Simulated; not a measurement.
Reactions of BClH$_{2}$Te, SMILES `ClB[TeH]`.

Program: an electronic-structure code. Geometries: PBE0-D4/def2-TZVP. ΔE: electronic, gas phase. CCSD(T)/CBS is the MP2 limit (def2-TZVPP, def2-QZVPP) plus CCSD(T) − MP2 in def2-TZVPP, frozen cores. This one scheme is used for every species. Functionals use def2-TZVPP. def2 core potentials past Kr. For In, Te outer-core shells are correlated without core-valence functions, which leaves a few kJ/mol of doubt a bond. Each species was taken in one conformer, which may not be the lowest. Close contacts that the SMILES don't draw, and that count in the energies: B···O 1.69 Å in `OCBBCl`.

```json
{"reaction": "`ClB[TeH]` + `OCB[SiH3]` → `OCBBCl` + `[SiH3][TeH]`", "ωB97X-V (eV)": "-0.05", "PBE0-D4 (eV)": "-0.03", "CCSD(T)/CBS(def2) (eV)": "-0.01"}
{"reaction": "`ClB[TeH]` + CH₃SH → `CSBCl` + H₂Te", "ωB97X-V (eV)": "-0.33", "PBE0-D4 (eV)": "-0.31", "CCSD(T)/CBS(def2) (eV)": "-0.26"}
{"reaction": "`ClB[TeH]` + PH₃ → `P[TeH]` + `BCl`", "ωB97X-V (eV)": "0.32", "PBE0-D4 (eV)": "0.35", "CCSD(T)/CBS(def2) (eV)": "0.34"}
{"reaction": "`ClB[TeH]` + `[InH3]` → `[InH2][BH][TeH]` + HCl", "ωB97X-V (eV)": "0.83", "PBE0-D4 (eV)": "0.78", "CCSD(T)/CBS(def2) (eV)": "0.68"}
{"reaction": "`ClB[TeH]` + `OC(F)(F)F` → `FC(F)(F)OBCl` + H₂Te", "ωB97X-V (eV)": "-0.65", "PBE0-D4 (eV)": "-0.51", "CCSD(T)/CBS(def2) (eV)": "-0.54"}
{"reaction": "`ClB[TeH]` + `C[CH2][InH2]` → `[InH2][BH][TeH]` + `CCCl`", "ωB97X-V (eV)": "1.01", "PBE0-D4 (eV)": "0.99", "CCSD(T)/CBS(def2) (eV)": "1.00"}
{"reaction": "`ClB[TeH]` + `BC[SiH3]` → `BC([SiH3])BCl` + H₂Te", "ωB97X-V (eV)": "0.21", "PBE0-D4 (eV)": "0.24", "CCSD(T)/CBS(def2) (eV)": "0.27"}
{"reaction": "`ClB[TeH]` + H₂ → H₂Te + `BCl`", "ωB97X-V (eV)": "0.37", "PBE0-D4 (eV)": "0.49", "CCSD(T)/CBS(def2) (eV)": "0.49"}
{"reaction": "`ClB[TeH]` + `C=C(N)CN` → `NCB[TeH]` + `C=C(N)Cl`", "ωB97X-V (eV)": "1.31", "PBE0-D4 (eV)": "1.31", "CCSD(T)/CBS(def2) (eV)": "1.32"}
{"reaction": "`ClB[TeH]` + CH₄ → `CB[TeH]` + HCl", "ωB97X-V (eV)": "0.84", "PBE0-D4 (eV)": "0.85", "CCSD(T)/CBS(def2) (eV)": "0.83"}
```

Largest T1 diagnostic: 0.016, for `[InH2][BH][TeH]`.

Wall times of runs on species here (2 to 13 atoms): PBE0-D4/def2-TZVPP single point (25 runs), 0.05 to 4.6 s each on 2 to 4 threads; wB97X-V/def2-TZVPP single point (25 runs), 0.15 to 12 s each on 2 to 4 threads; PBE0-D4/def2-TZVP relaxation (25 runs), 0.15 to 77 s each on 2 to 4 threads, plus one NVIDIA H100 GPU for one of the runs; PBE0-D4/def2-TZVP vibrational analysis (21 runs), 0.15 s to 3.1 min each on 2 to 4 threads. They ran on various AMD EPYC, Arm Neoverse and Intel Xeon processors (where recorded). Some hosts and some GPUs were shared, and the program was a development build.
